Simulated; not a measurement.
Consider the ligand exchange at the Hf–F bond: `[NH2][Hf]([OH])([OH])[F]` + CH₃OH → `C[O][Hf]([NH2])([OH])[OH]` + H–F.

Isolated molecules relaxed with PBE0-D4/def2-TZVP; ΔE leaves out vibrations. CCSD(T)/CBS is the MP2 limit (def2-TZVPP, def2-QZVPP) plus CCSD(T) − MP2 in def2-TZVPP, frozen cores. This one scheme is used for every species. Functionals use def2-TZVPP. B3LYP here is the variant with VWN-RPA as its local correlation; programs differ in this. def2 core potentials past Kr. For Hf outer-core shells are correlated without core-valence functions, which leaves a few kJ/mol of doubt a bond. Each species was taken in one conformer, which may not be the lowest.

`[NH2][Hf]([OH])([OH])[F]`:

```xyz
9

N    -0.206   -0.147    1.659
Hf    0.127   -0.287   -0.344
O     1.582    0.896   -0.766
O    -1.544    0.066   -1.226
F     0.670   -2.083   -0.787
H    -1.088   -0.312    2.121
H     0.484    0.103    2.353
H     2.215    1.474   -1.177
H    -2.240    0.291   -1.833
```

CH₃OH:

```xyz
6

C     0.013   -0.073    0.348
O     0.116    0.712   -0.817
H     0.270    0.570    1.191
H     0.708   -0.922    0.344
H    -1.004   -0.453    0.508
H    -0.104    0.165   -1.574
```

`C[O][Hf]([NH2])([OH])[OH]`:

Cartesian coordinates in Å:
```
C 0.087 2.144 -1.117
O 0.319 0.867 -0.634
Hf 0.209 -0.837 0.259
N -1.433 -0.898 1.477
O -0.029 -2.224 -1.071
O 1.766 -1.041 1.394
H 0.936 2.802 -0.896
H -0.053 2.129 -2.205
H -0.810 2.583 -0.664
H -2.347 -1.236 1.214
H -1.455 -0.627 2.449
H 0.133 -2.735 -1.856
H 2.675 -0.926 1.651
```

H–F:

```xyz
2

F    -0.288   -0.358   -0.020
H     0.288    0.358    0.020
```

```json
{"level": "r2SCAN-D4", "ΔE (kJ/mol)": "54.7"}
{"level": "ωB97M-V", "ΔE (kJ/mol)": "53.6"}
{"level": "PBE", "ΔE (kJ/mol)": "55.9"}
{"level": "B3LYP", "ΔE (kJ/mol)": "57.1"}
{"level": "SCS-MP2/def2-TZVPP", "ΔE (kJ/mol)": "44.0"}
{"level": "SCS-MP2/def2-QZVPP", "ΔE (kJ/mol)": "44.8"}
{"level": "MP2/CBS(def2)", "ΔE (kJ/mol)": "40.6"}
{"level": "CCSD/CBS(def2)", "ΔE (kJ/mol)": "46.9"}
```

(1) What does CCSD(T)/CBS give? (Estimate.)

Largest T1 diagnostic among the species: 0.015.

## Answers

(1) Computed: +44.7 kJ/mol. The listed levels differ from it by 10.0, 8.9, 11.2, 12.4, -0.7, 0.1, -4.1, 2.2 kJ/mol.

In def2-TZVPP, CCSD(T) changes the Hartree–Fock value by −15.1 kJ/mol (the triples alone add −2.2 kJ/mol) and MP2 changes it by −19.2 kJ/mol. The D4 term adds −6.1 kJ/mol with B3LYP and −3.7 kJ/mol with PBE0; it sums over pairs of atoms, weighted by their polarisabilities, and B3LYP, whose exchange is more repulsive, gets the larger term.

CCSD(T)/CBS has its own doubt, a few kJ/mol and more with outer-core shells, so smaller differences from it don't rank the levels.

Wall-clock times of runs on species here (2 to 13 atoms): PBE0-D4/def2-TZVPP single point (4 runs), 0.15 to 4.5 s each on 2 threads, plus one NVIDIA H100 GPU for one of the runs; MP2/def2-QZVPP single point (2 runs), 2.7 to 3.8 s each on one NVIDIA H100 GPU, with 2 threads; B97M-V/def2-TZVPP single point (3 runs), 0.45 to 4.3 s each on 2 threads, plus one NVIDIA H100 GPU for one of the runs; wB97M-V/def2-TZVPP single point (4 runs), 0.55 to 18 s each on 2 threads, plus one NVIDIA H100 GPU for one of the runs; PBE0-D4/def2-TZVP relaxation (4 runs), 0.76 to 59 s each on 2 threads, plus one NVIDIA H100 GPU for 2 of the runs; CCSD(T)/def2-QZVPP single point (2 runs), 0.75 to 87 s each on 2 threads. The processor was AMD EPYC 7R13 (where recorded). Some hosts and some GPUs were shared with other jobs. The program was a development build.
